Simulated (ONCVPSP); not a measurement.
**Pseudopotentials across the periodic table**

Generated with ld1.x 7.5 (TM, RRKJ, ultrasoft, PAW), atompaw 4.2 or ONCVPSP 4.0.1. The cutoff is in Ry: for ld1.x and atompaw files where the sum of valence levels is converged to 10 mRy in a Bessel basis, for ONCV files where the hardest occupied wave has 1 mHa per electron of residual kinetic energy. The error is the largest all-electron minus pseudo excitation energy over each file’s own test configurations (ionisations up to +4, promotions, holes and added fractions of an electron), all of which were solved. The labels leave out finer settings (local radius, basis sizes, second energies), which also bear on the numbers. Spin-polarised tests are not counted. The rows are a selection from randomly drawn settings: files with unsolved tests, undetermined cutoffs or missed reference levels are left out.

A true bound ghost makes a file unfit for plane-wave use even where its test errors are small: the radial tests pick states by their node count and pass the ghost by.

```csv
element,potential,cutoff (Ry),largest error (meV),bound ghosts
F,"ONCV, PBE, scalar-relativistic, rc 0.65/1.85/1.60 (spd), local s, core correction yes, reference 2s1 2p6, qcut 8.9/5.9/5.3, projectors 0/1/1",233,+1978,none
Zn,"ONCV, PW91, scalar-relativistic, rc 1.60/1.60 (sp), local p, core correction yes, reference 4s2, qcut 5/4.9, projectors 2/0",12,-254,s
Th,"ONCV, PW91, scalar-relativistic, rc 1.75/1.85/2.55/2.10 (spdf), local smoothed, core correction yes, reference 6s2 6p6 6d2, qcut 3.1/5.2/3.5/5.8, projectors 1/1/2/2",77,+1497,none
Np,"ONCV, LDA (Perdew-Wang 92), scalar-relativistic, rc 3.55/3.00/4.00/1.30 (spdf), local smoothed, core correction no, reference 5f4 6p6 6d1 7s1 7p1, qcut 1.4/4.6/4.1/9.7, projectors 2/2/2/2",90,-11,"s, p, d"
```

Question: Fill in the row for P: ONCV, PBEsol, non-relativistic, rc 1.75/1.90/1.60 (spd), local smoothed, core correction yes, reference 3s2 3p3, qcut 2.9/4.1/6.2, projectors 1/2/2.

Answer: cutoff 52 Ry, largest error +137 meV, bound ghosts: none.

Cost: 5 timed runs behind this needed 1.3 to 8.8 s of wall time each (median 4 s), on one thread (processor not recorded).
